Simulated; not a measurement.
A set of 12 reactions (redistribution), with CCSD(T)/CBS values in kJ/mol:

```
                                                                                       reaction      ΔE
              `[CH3][In]([F])[O][SiH3]` + `O=CB[SiH3]` → `[CH3][In]([F])[SiH3]` + `O=CBO[SiH3]`  -141.5
                            `C[O][Sn][F]` + `CS[SiH2][SiH3]` → `C[S][Sn][F]` + `CO[SiH2][SiH3]`   -44.7
                                  `BN[SiH2]C=C` + `CB(N)B(O)Cl` → `C=C[SiH2]B(O)Cl` + `BNB(C)N`   -18.8
     `CO[SiH](F)O[SiH3]` + `C=[CH][Al]([OH])[OH]` → `C=C[SiH](F)O[SiH3]` + `C[O][Al]([OH])[OH]`    -9.0
    `BC(=C)O[SiH2]F` + `[SiH3][N]([SiH3])[GeH3]` → `F[SiH2]N([SiH3])[SiH3]` + `BC(=C)[O][GeH3]`    15.0
                        `[Cl][GeH]([Cl])[SeH]` + `COB(F)F` → `C[O][GeH]([Cl])[SeH]` + `FB(F)Cl`    86.0
        `F[SiH](F)[SiH](Cl)Cl` + `C#CC[CH2][GeH3]` → `Cl[SiH](Cl)C[CH2][GeH3]` + `C#C[SiH](F)F`   -87.8
    `[SiH3][S][AlH][SH]` + `[CH3][Al]([OH])[SH]` → `[CH3][AlH][S][SiH3]` + `[OH][Al]([SH])[SH]`     8.8
                                      `CB(F)BCl` + `C=C(C)[SiH3]` → `C=C(C)B(C)F` + `[SiH3]BCl`   -29.4
`[Cl][GeH]([Cl])[SeH]` + `[CH3][In]([Cl])[Br]` → `[Cl][GeH]([Cl])[Br]` + `[CH3][In]([Cl])[SeH]`     6.0
                               `B[SiH2]C=N` + `C[O][AlH][NH2]` → `N=C[SiH3]` + `B[NH][AlH][O]C`  -145.2
                  `CB(F)O[SiH3]` + `C=C(C)[SiH2][SiH3]` → `C=C(C)B(C)F` + `[SiH3]O[SiH2][SiH3]`    29.3
```

Isolated molecules relaxed with PBE0-D4/def2-TZVP; ΔE leaves out vibrations. CCSD(T)/CBS is the MP2 limit (def2-TZVPP, def2-QZVPP) plus CCSD(T) − MP2 in def2-TZVPP, frozen cores. This one scheme is used for every species. DFT in def2-TZVPP. B3LYP here is the variant with VWN-RPA as its local correlation; programs differ in this. def2 core potentials past Kr. For Br, Ge, In, Se, Sn outer-core shells are correlated without core-valence functions, which leaves a few kJ/mol of doubt a bond. Scalar relativity is left out up to krypton. One conformer a species, not always the lowest.

Q: Give the mean, mean absolute and largest difference (level minus CCSD(T)/CBS, kJ/mol) for: B3LYP-D4, ωB97X-V, ωB97M-V, B2PLYP, PBE, PBE0, HF/def2-TZVPP, MP2/def2-TZVPP, CCSD/def2-TZVPP, CCSD(T)/def2-TZVPP, HF/def2-QZVPP, SCS-MP2/def2-QZVPP, HF/CBS(def2), CCSD/CBS(def2). (Best estimate.)

A: the program gave:
```csv
level,mean,mean absolute,largest
B3LYP-D4,-0.5,3.6,10.6
ωB97X-V,0.2,2.3,9.8
ωB97M-V,-1.8,2.6,-13.6
B2PLYP,-0.1,1.9,6.4
PBE,2.2,5.7,27.2
PBE0,1.0,4.8,21.1
HF/def2-TZVPP,1.1,8.7,19.1
MP2/def2-TZVPP,-2.1,2.9,-8.7
CCSD/def2-TZVPP,-0.9,1.7,-9.1
CCSD(T)/def2-TZVPP,-1.2,1.5,-4.2
HF/def2-QZVPP,1.4,8.7,19.2
SCS-MP2/def2-QZVPP,-0.6,1.8,-4.1
HF/CBS(def2),1.4,8.7,19.3
CCSD/CBS(def2),0.3,1.9,-4.8
```

The largest T1 diagnostic in the set is 0.021, for `O=CB[SiH3]` (customary mark 0.02).

CCSD(T)/CBS is a level of theory with its own doubt, and the functionals carry their triple-zeta basis error, so these figures describe this set and don't rank the functionals.

Wall times of runs on species here (4 to 15 atoms): PBE0-D4/def2-TZVPP single point (46 runs), 1.2 to 13 s each on 2 to 4 threads, plus one NVIDIA H100 GPU for 4 of the runs; wB97X-V/def2-TZVPP single point (46 runs), 3.3 to 20 s each on 2 to 4 threads, plus one NVIDIA H100 GPU for 4 of the runs; wB97M-V/def2-TZVPP single point (46 runs), 3.1 to 29 s each on 2 to 4 threads, plus one NVIDIA H100 GPU for 4 of the runs; CCSD(T)/def2-QZVPP single point (3 runs), 5.5 to 30 s each on one NVIDIA H100 GPU, with 2 threads; PBE0-D4/def2-TZVP relaxation (46 runs), 7.5 s to 5.4 min each on 2 to 4 threads, plus one NVIDIA H100 GPU for 6 of the runs; PBE0-D4/def2-TZVP vibrational analysis (35 runs), 17 s to 5 min each on 2 to 4 threads, plus one NVIDIA H100 GPU for 3 of the runs. They ran on various AMD EPYC, Arm Neoverse and Intel Xeon processors (where recorded). Some hosts and some GPUs were shared, so the times are rough. The program was a development build.
